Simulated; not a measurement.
Q: Charge is removed step by step from the 3s1/2 level of the sulfur ion S2+, starting from [Ne] 3s2 3p2. All-electron calculation, Dirac Kohn-Sham, BLYP, spin-unpolarised, spherical densities, finite nucleus; open shells fill j = l - 1/2 first; Fermi nuclear charge, rms radius 3.2611 fm. Program: a radial shooting solver on a logarithmic mesh with Libxc functionals. At the starting occupation the eigenvalue is -39.214 eV. Estimate the energy to remove one whole electron from this level, the eigenvalue at the end, and how far E(n) bends from a straight line.

A: Delta-SCF 45.869 eV; final eigenvalue -52.668 eV; the deviation from the straight line is -1.682 eV at 0.5 electron removed, the largest on the grid computed. Slater's transition state (half an electron removed) gives 45.833 eV. Integrating minus the eigenvalue over the occupation (Janak's theorem) gives 45.869 eV. The mean slope of the eigenvalue, de/dn, is 13.5 eV per electron.

Timing: 9 timed runs behind this needed 0.07 to 0.08 s of wall time each (median 0.07 s), on one thread (processor not recorded).
